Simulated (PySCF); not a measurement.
**Electric field gradients and quadrupole coupling constants**

Compound: [W(SCN)(CO)5]-, C6NO5SW (charge -1 and singlet state).
Geometry (PBE0-D3(BJ)/def2-SVP, Å), atoms numbered from 1 in this order:
```
atom  x, y, z in Å
W1    -0.2152   -0.2164   -0.2991
S2    -0.2707   -0.2471    2.3343
C3     0.8821    0.8938    2.7599
N4     1.6785    1.6815    3.0967
C5    -0.2067   -0.2232   -2.2794
O6    -0.2040   -0.2290   -3.4416
C7     1.8490   -0.2212   -0.2386
O8     2.9962   -0.2324   -0.2259
C9    -2.2668   -0.2066   -0.2913
O10   -3.4177   -0.1996   -0.3031
C11   -0.2041    1.8480   -0.2569
O12   -0.2055    2.9954   -0.2555
C13   -0.2184   -2.2681   -0.2761
O14   -0.2162   -3.4190   -0.2801
```

Field gradients from the PBE0/pcSseg-1 (def2-TZVP on W) density (PySCF, non-relativistic but for the core potentials past Kr), principal values in atomic units, ordered |Vxx| ≤ |Vyy| ≤ |Vzz|:

| atom | Vxx | Vyy | Vzz |
| --- | --- | --- | --- |
| S2 | -0.5131 | -2.0010 | 2.5141 |
| N4 | 0.2731 | 0.4597 | -0.7328 |
| O6 | 0.0214 | 0.0523 | -0.0737 |
| O8 | 0.0663 | 0.1352 | -0.2015 |
| O10 | 0.0295 | 0.1220 | -0.1515 |
| O12 | 0.0661 | 0.1348 | -0.2009 |
| O14 | 0.0291 | 0.1227 | -0.1518 |

Q: Find the asymmetry η = (Vxx − Vyy)/Vzz and the couplings χ = eQV/h (234.96 MHz × Q in barn × V in au), with Q(33S) = −0.0678 b, Q(14N) = 0.02044 b, Q(17O) = −0.0256 b.

A: 
```tsv
atom	environment	nucleus	η	χzz (MHz)	χxx (MHz)	χyy (MHz)
S2	sulfur bonded to C and W	33S	0.59	-40.05	8.17	31.88
N4	nitrogen bonded to C	14N	0.25	-3.519	1.311	2.208
O6	oxygen bonded to C	17O	0.42	0.443	-0.129	-0.314
O8	oxygen bonded to C	17O	0.34	1.212	-0.399	-0.813
O10	oxygen bonded to C	17O	0.61	0.911	-0.177	-0.734
O12	oxygen bonded to C	17O	0.34	1.208	-0.398	-0.811
O14	oxygen bonded to C	17O	0.62	0.913	-0.175	-0.738
```

The tensor is traceless: Vxx + Vyy + Vzz = 0.

Q: What is Vzz at O10 in SI units (1 au = 9.71736 × 10²¹ V/m²)?

A: -0.1515 au = -1.472 × 10²¹ V/m².

Q: And the gradient at the other heavy atoms, for which no coupling is worked out here?

A: 
```csv
atom,environment,Vzz (au),η
C3,carbon bonded to N and S,-0.321,0.01
C5,carbon bonded to O and W,-0.690,0.05
C7,carbon bonded to O and W,-0.777,0.04
C9,carbon bonded to O and W,-0.764,0.06
C11,carbon bonded to O and W,-0.777,0.04
C13,carbon bonded to O and W,-0.764,0.06
```

Geometry: PBE0-D3(BJ)/def2-SVP; no solvent, vibrations or thermal averaging. Atoms past krypton carry effective core potentials; spin–orbit coupling is left out. The pcSseg-1 basis has no diffuse functions, a weakness for an anion. These gradients aren't converged with respect to the basis.

Run time: the PBE0/pcSseg-1 W:def2-TZVP NMR shielding run behind this (14 atoms in its input) took 2.1 min of wall time on one thread of Arm Neoverse V1, with a peak memory of 1.5 GiB. The host was shared with other jobs.
